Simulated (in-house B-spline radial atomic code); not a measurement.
Successive ionisation energies of einsteinium; each step leads to the configuration of the next row (after the last: [Ar] 3d3/2(4) 3d5/2(2)). Dirac energy differences include first-order Breit, QED and recoil terms. NIST's values go from ground level to ground level; the uncertainty of those that are theory runs from under 0.1 % in few-electron ions to several per cent in heavy many-electron ones. Computed with a radial B-spline atomic code at the basis-set limit: Dirac-Hartree-Fock, jj configuration that fills j = l - 1/2 first, finite nuclei.

A number in brackets counts the electrons of a j subshell.

| ion | configuration | ionisation energy (eV) | tabulated value (eV) | tabulated kind | computed minus tabulated (eV) | highest orbital | largest mean radius (bohr) |
| --- | --- | --- | --- | --- | --- | --- | --- |
| Es55+ | [Kr] 4d3/2(4) 4d5/2(4) | 3452.1 | 3449 | tabulated theory | 3 | 4d5/2 | 0.29079 |
| Es56+ | [Kr] 4d3/2(4) 4d5/2(3) | 3532.2 | 3535 | tabulated theory | -3 | 4d5/2 | 0.28969 |
| Es57+ | [Kr] 4d3/2(4) 4d5/2(2) | 3612.9 | 3616 | tabulated theory | -3 | 4d5/2 | 0.2886 |
| Es58+ | [Kr] 4d3/2(4) 4d5/2(1) | ? | ? | tabulated theory | ? | ? | ? |
| Es59+ | [Kr] 4d3/2(4) | 3865.4 | 3866 | tabulated theory | -1 | 4d3/2 | 0.28644 |
| Es60+ | [Kr] 4d3/2(3) | ? | ? | tabulated theory | ? | ? | ? |
| Es61+ | [Kr] 4d3/2(2) | 4034.7 | 4038 | tabulated theory | -3 | 4d3/2 | 0.28409 |
| Es62+ | [Kr] 4d3/2(1) | ? | ? | tabulated theory | ? | ? | ? |
| Es63+ | [Ar] 3d10 4s2 4p6 | 4456.3 | 4456 | tabulated theory | 0 | 4p3/2 | 0.28178 |
| Es64+ | [Ar] 3d10 4s2 4p1/2(2) 4p3/2(3) | 4538.7 | 4537 | tabulated theory | 2 | 4p3/2 | 0.28058 |
| Es65+ | [Ar] 3d10 4s2 4p1/2(2) 4p3/2(2) | 4621.7 | 4620 | tabulated theory | 2 | 4p3/2 | 0.27952 |
| Es66+ | [Ar] 3d10 4s2 4p1/2(2) 4p3/2(1) | 4705.1 | 4700 | tabulated theory | 5 | 4p3/2 | 0.27847 |
| Es67+ | [Ar] 3d10 4s2 4p1/2(2) | 5256.1 | 5260 | tabulated theory | -4 | 4p1/2 | 0.25695 |
| Es68+ | [Ar] 3d10 4s2 4p1/2(1) | 5352.3 | 5350 | tabulated theory | 2 | 4p1/2 | 0.25616 |
| Es69+ | [Ar] 3d10 4s2 | 5595.9 | 5600 | tabulated theory | -4 | 4s1/2 | 0.25538 |
| Es70+ | [Ar] 3d10 4s1 | 5690.8 | 5690 | tabulated theory | 1 | 4s1/2 | 0.25444 |
| Es71+ | [Ar] 3d10 | 8958.8 | 8960 | tabulated theory | -1 | 3d5/2 | 0.13843 |
| Es72+ | [Ar] 3d3/2(4) 3d5/2(5) | 9145.4 | 9140 | tabulated theory | 5 | 3d5/2 | 0.13787 |
| Es73+ | [Ar] 3d3/2(4) 3d5/2(4) | 9333.5 | 9330 | tabulated theory | 4 | 3d5/2 | 0.13731 |
| Es74+ | [Ar] 3d3/2(4) 3d5/2(3) | 9523.3 | 9530 | tabulated theory | -7 | 3d5/2 | 0.13675 |

Q: Fill in the row of Es58+.

A: ionisation energy (eV): 3694.3; tabulated value (eV): 3694; computed minus tabulated (eV): 0; highest orbital: 4d5/2; largest mean radius (bohr): 0.28751.

Q: Fill in the row of Es60+.

A: ionisation energy (eV): 3949.7; tabulated value (eV): 3947; computed minus tabulated (eV): 3; highest orbital: 4d3/2; largest mean radius (bohr): 0.28526.

Q: Fill in the row of Es62+.

A: ionisation energy (eV): 4120.3; tabulated value (eV): 4120; computed minus tabulated (eV): 0; highest orbital: 4d3/2; largest mean radius (bohr): 0.28293.

Q: Where is the largest jump?

A: From Es70+ to Es71+, by a factor of 1.57 (5690.8 to 8958.8 eV); the highest orbital goes from 4s1/2 to 3d5/2.

Run times: 21 timed runs behind this took 0.25 to 0.92 s of wall time each (median 0.4 s), on one thread (processor not recorded).
